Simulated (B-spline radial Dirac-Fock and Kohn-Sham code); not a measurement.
Level of theory: Dirac-Fock (average of configuration) total-energy differences with a finite nucleus, the Breit interaction including its frequency dependence, and self-energy and vacuum-polarisation corrections; an atomic code on a B-spline grid. No correlation.

**Question.** Identify the element and charge state from the binding energies below (tabulated ground configuration; the least bound level is included).

```tsv
level	binding energy (eV)
K	41761.3
L1	9698.5
L2,3	9217.6
```

**Answer.** Ba⁴⁹⁺: Z = 56 with 7 electrons, [He] 2s2 2p3. The hydrogen-like estimate √(E/Ry) = 55.4 for the K level lies 0.6 below Z (screening lowers it, relativity raises it); the outermost level, at 9217.6 eV, fixes the charge.

**Question.** Identify the element and charge state from the binding energies below (tabulated ground configuration; the least bound level is included).

```csv
level,binding energy (eV)
2s,37075.7
2p1/2,36081.0
2p3/2,28567.4
3s,13360.0
3d5/2,10048.3
4s,6564.4
4p,5943.4
```

**Answer.** Db⁷⁴⁺: Z = 105 with 31 electrons, [Ar] 3d10 4s2 4p1.

**Question.** An atom or ion in its tabulated ground configuration has these computed binding energies (the last is its least bound level). Which is it?

| level | binding energy (eV) |
| --- | --- |
| L1 | 15905.1 |
| L3 | 13072.6 |
| M3 | 3109.2 |
| M4 | 2624.5 |
| M5 | 2522.4 |
| O4 | 57.47 |
| P1 | 40.51 |

**Answer.** Pb³⁺: Z = 82 with 79 electrons, [Xe] 4f14 5d10 6s1.

**Question.** Identify the element and charge state from the binding energies below (tabulated ground configuration; the least bound level is included).

| level | binding energy (eV) |
| --- | --- |
| 2s | 19907.6 |
| 2p3/2 | 16113.3 |
| 4p3/2 | 1508.8 |
| 4d3/2 | 1265.5 |
| 4f5/2 | 911.9 |
| 4f7/2 | 903.5 |
| 5p | 718.0 |

**Answer.** Ra²⁵⁺: Z = 88 with 63 electrons, [Kr] 4d10 4f14 5s2 5p1.

**Question.** Identify the element and charge state from the binding energies below (tabulated ground configuration; the least bound level is included).

| level | binding energy (eV) |
| --- | --- |
| L1 | 32729.8 |
| L3 | 24235.7 |
| M1 | 9297.9 |
| N3 | 2446.8 |
| N7 | 1541.5 |
| O1 | 1340.2 |
| O4,5 | 920.6 |

**Answer.** Db²⁹⁺: Z = 105 with 76 electrons, [Xe] 4f14 5d8.
